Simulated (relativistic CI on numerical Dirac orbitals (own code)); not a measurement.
## Hyperfine structure of Pa53+, mass number 231

Calculated at this level of theory: Dirac-Coulomb-Breit CI, orbitals from a KLI potential per configuration, model QED, unscaled Slater integrals (own radial code, finite nucleus).

CI space (outside the closed core [Ar] 3d10): 4s²4p⁶4d², 4s²4p⁶4d4f, 4s²4p⁵4d³, 4s²4p⁵4d²4f, 4s4p⁶4d³, 4s4p⁶4d²4f, 4s²4p⁶4f5s, 4s²4p⁶4d5s, 4s²4p⁶4d5p, 4s²4p⁶4f², 4s²4p⁵4f³, 4s4p⁶4f³, 4s²4p⁶4f5p, 4s²4p⁵4f²5p, 4s4p⁶4f²5p. Double excitations out of closed p, d and f shells are left out; levels of such configurations are missing from the list, as are those of other unlisted configurations, and high levels can miss mixing partners.

Nuclear spin I = 3/2, μ = 1.99 μN, Q = -1.72 b (tables of Stone and Pyykkö). The electronic factors are computed for point nuclear moments, without core polarisation or the Bohr-Weisskopf and QED corrections.

```
        Level  E (cm⁻¹)  A (MHz)  B (MHz)
4s²4p⁶4d² ³F2         0    88930    -3430
4s²4p⁶4d² ³F3    440170    49640   -29800
4s²4p⁶4d² ³P1    500252    -6845   -34600
4s²4p⁶4d² ¹G4    501456    53710  -168000
4s²4p⁶4d² ³F4    915721    34180   -83900
```

Levels with J = 0, under 50 % of one LS term, or S terms without an open s electron are left out. Small factors come from cancelling terms and can be off by tens of per cent or more.

At this charge energies of transitions that change n are usually good to better than 1 %, and those within a shell (Δn = 0) to a few per cent.

Problem. Give the hyperfine levels of 4s²4p⁶4d² ³F2 relative to its centre of gravity.

Solution. With K = F(F + 1) − I(I + 1) − J(J + 1), E = AK/2 + B[¾K(K + 1) − I(I + 1)J(J + 1)]/[2I(2I − 1)J(2J − 1)]: F = 1/2: -403200, F = 3/2: -266800, F = 5/2: -42320, F = 7/2: 265900 MHz.

LS names give the leading component of a level, which can be under half, so a name can repeat, a term be missing and a line seem to break the LS rules.

Timing: the run behind this needed 1.4 s on one thread of Arm Neoverse V1. The host was shared with other jobs, which can slow a run.
